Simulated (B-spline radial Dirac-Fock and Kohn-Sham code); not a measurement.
X-ray lines that fill the K vacancy in Cm⁵⁺

System: Cm⁵⁺, configuration [Rn] 5f5.

Level of theory: independent-particle rates on relativistic LDA orbitals of the hole state (multipoles up to L = 3, Coulomb Auger matrix elements, transition energies from Dirac-Fock); a B-spline atomic structure program.

```
line  multipole  energy (eV)  rate (s⁻¹)  share (%)
K-L1         M1     103696.8    2.60e+14      0.159
K-L2         E1     104576.8    4.93e+16       30.1
K-L3         E1     109258.9    7.74e+16       47.3
K-M1         M1     121882.5    8.37e+13     0.0511
K-M2         E1     122281.2    8.88e+15       5.42
K-M3         E1     123381.1    1.77e+16       10.8
K-M4         E2     124001.1    3.45e+14      0.211
K-M5         E2     124216.0    3.84e+14      0.235
K-N1         M1     126536.7    2.49e+13     0.0152
K-N2         E1     126719.3    2.25e+15       1.37
K-N3         E1     127014.9    4.68e+15       2.86
K-N4         E2     127304.1    1.05e+14     0.0640
K-N5         E2     127357.6    1.17e+14     0.0716
K-O2         E1     127915.2    5.69e+14      0.348
K-O3         E1     127988.1    1.18e+15      0.723
K-O4         E2     128102.0    2.37e+13     0.0145
K-O5         E2     128113.2    2.63e+13     0.0161
K-P2         E1     128207.1    1.16e+14     0.0711
K-P3         E1     128221.7    2.36e+14      0.144
```

The listed lines hold 100.0 % of the radiative rate. The radiative width is 108 eV in the length form and 110 eV in the velocity form; the two differ because the transition energies are not eigenvalue differences of the potential that gave the orbitals. Kα2/Kα1 is 0.637 and Kβ/Kα is 0.290.

Values without a named source are computed, but for edge energies of neutral atoms, which are taken from tables.
